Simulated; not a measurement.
Reaction (redistribution): `B[SiH2]CCl` + `C[SiH2]O[SiH3]` → `[SiH3][SiH2]CCl` + `BO[SiH2]C`

Calculated with an electronic-structure code (gas phase, PBE0-D4/def2-TZVP geometries, no zero-point term in ΔE). CCSD(T)/CBS adds triple-zeta CCSD(T) − MP2 to the extrapolated MP2 energy (def2 sets, frozen cores). This one scheme is used for every species. DFT in def2-TZVPP. Each species was taken in one conformer, which may not be the lowest. Close contacts that the SMILES don't draw, and that count in the energies: Cl···B 2.22 Å in `B[SiH2]CCl`.

(1) Is it downhill or uphill in electronic energy at CCSD(T)/CBS, and by how much? (Best estimate.)

(2) What do these levels give: B2PLYP, PBE, r2SCAN, PBE0, MP2/def2-TZVPP, HF/def2-QZVPP? (Best estimate.)

Largest T1 diagnostic among the species: 0.012.

## Answers

(1) Computed: Downhill: ΔE = -0.60 eV.

(2) The calculation gave: B2PLYP -0.66, PBE -0.68, r2SCAN -0.61, PBE0 -0.65, MP2/def2-TZVPP -0.55, HF/def2-QZVPP -0.79 eV.

In def2-TZVPP, CCSD(T) changes the Hartree–Fock value by +0.18 eV (the triples alone add +0.03 eV) and MP2 changes it by +0.25 eV. The D4 term adds +0.04 eV with B3LYP and +0.02 eV with PBE0; it sums over pairs of atoms, weighted by their polarisabilities, and B3LYP, whose exchange is more repulsive, gets the larger term.

B3LYP here is the variant with VWN-RPA as its local correlation; programs differ in this.

Wall-clock times of runs on species here (10 to 12 atoms): PBE0-D4/def2-TZVPP single point (4 runs), 1.4 to 6.5 s each on 2 to 4 threads; PBE0-D4/def2-TZVP vibrational analysis (3 runs), 63 s to 6.1 min each on 2 threads. They ran on AMD EPYC 9R45 or Arm Neoverse V2 (where recorded). Some hosts were shared, so the times are rough. The program was a development build.
